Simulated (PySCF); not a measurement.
# Vertical ionisation of several complexes

Computed with PySCF 2.14.0, PBE0, def2-SVP on the ligands and scalar-relativistic core potentials on the metal (def2; Stuttgart 1997 for actinides; CRENBL for Ra), no spin-orbit coupling, vacuum. One electron is taken off at the relaxed geometry; the lower of the one or two spin states computed is given. Charges are Mulliken's.

```csv
compound,state,point group,M–first ligand (Å),ionisation energy (eV),−ε(HOMO) (eV),state after,change of charge on M (e),spin on M after (e)
[Ra(CH3)3]−,singlet,C3,2.912,2.23,0.61,doublet,0.23,-0.01
[TlF2]−,singlet,C2v,2.169,3.43,1.14,doublet,0.60,0.38
[LrH4]−,singlet,Td,2.030,3.93,2.02,doublet,0.69,0.02
[HgO(OH)]−,singlet,Cs,1.882,1.91,0.08,doublet,0.50,0.00
[PbSF]−,singlet,Cs,2.393,2.70,0.70,doublet,0.47,-0.03
```

(1) What follows for compound [BiO3]−, state singlet, point group D3h, M–first ligand (Å) 1.962?

One start shape was tried for each compound. Distances are means of the shortest metal–ligand contacts. Open shells may have lower solutions than those found. Where the spin on M lies well between 0 and 1 the hole is shared, which such functionals overdo.

## Answers

(1) ionisation energy (eV): 4.46, −ε(HOMO) (eV): 2.17, state after: doublet, change of charge on M (e): 0.28, spin on M after (e): -0.19.

Cost: 18 timed runs behind this (inputs of 3 to 13 atoms) took 0.6 s to 1.7 min of wall time each (median 5.5 s), on 2 threads of various Arm Neoverse and Intel Xeon processors. The hosts were shared with other jobs.
